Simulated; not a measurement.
Reactions of `C[CH2][GeH2][Cl]`.

Isolated molecules relaxed with PBE0-D4/def2-TZVP; ΔE leaves out vibrations. CCSD(T)/CBS is the MP2 limit (def2-TZVPP, def2-QZVPP) plus CCSD(T) − MP2 in def2-TZVPP, frozen cores. This one scheme is used for every species. Open shells (•) are unrestricted, without spin–orbit coupling. Elements past krypton have def2 core potentials. For Br, Ge, Sb, Te outer-core shells are correlated without core-valence functions, which leaves a few kJ/mol of doubt a bond. Scalar relativity is left out up to krypton. Each species was taken in one conformer, which may not be the lowest.

| reaction | HF/CBS(def2) (eV) |
| --- | --- |
| `C[CH2][GeH2][Cl]` + `c1cscn1` → `Cc1cncs1` + `[CH3][GeH2][Cl]` | -0.22 |
| `C[CH2][GeH2][Cl]` + `CN[SiH2]Cl` → `C[N]([SiH2]Cl)[GeH2][Cl]` + `CC` | -0.32 |
| `C[CH2][GeH2][Cl]` + `BO` → `BOCC` + `[Cl][GeH3]` | 0.51 |
| `C[CH2][GeH2][Cl]` + H₂ → `[Cl][GeH3]` + `CC` | -0.61 |
| `C[CH2][GeH2][Cl]` + `N[SiH](Cl)Cl` → `[Cl][GeH2][NH][SiH](Cl)Cl` + `CC` | -0.40 |
| `C[CH2][GeH2][Cl]` → `[CH2][GeH2][Cl]`• + `[CH3]`• | 2.65 |
| `C[CH2][GeH2][Cl]` + `[SiH3][TeH]` → `CC[Te][SiH3]` + `[Cl][GeH3]` | 0.32 |
| `C[CH2][GeH2][Cl]` + `NC(=O)C=O` → `N[C](=O)[GeH2][Cl]` + `CCC=O` | 0.14 |
| `C[CH2][GeH2][Cl]` + `C[S][SbH2]` → `C[S][SbH][CH3]` + `[CH3][GeH2][Cl]` | -0.31 |
| `C[CH2][GeH2][Cl]` + HBr → `[Cl][GeH2][Br]` + `CC` | -1.12 |

**Question.** Give the CCSD(T)/CBS values in the same order. (Estimate.)

**Answer.** The program gave: -0.18, -0.32, 0.74, -0.24, -0.32, 4.17, 0.29, 0.15, -0.38, -0.87 eV.

Largest T1 diagnostic: 0.016, for `NC(=O)C=O`.

Wall times of runs on species here (2 to 13 atoms): PBE0-D4/def2-TZVPP single point (24 runs), 0.05 to 6 s each on 2 to 4 threads, plus one NVIDIA H100 GPU for 2 of the runs; PBE0-D4/def2-TZVP vibrational analysis (20 runs), 0.15 s to 5.2 min each on 2 to 4 threads. They ran on various AMD EPYC and Arm Neoverse processors (where recorded). Some hosts and some GPUs were shared, so the times are rough. The program was a development build.
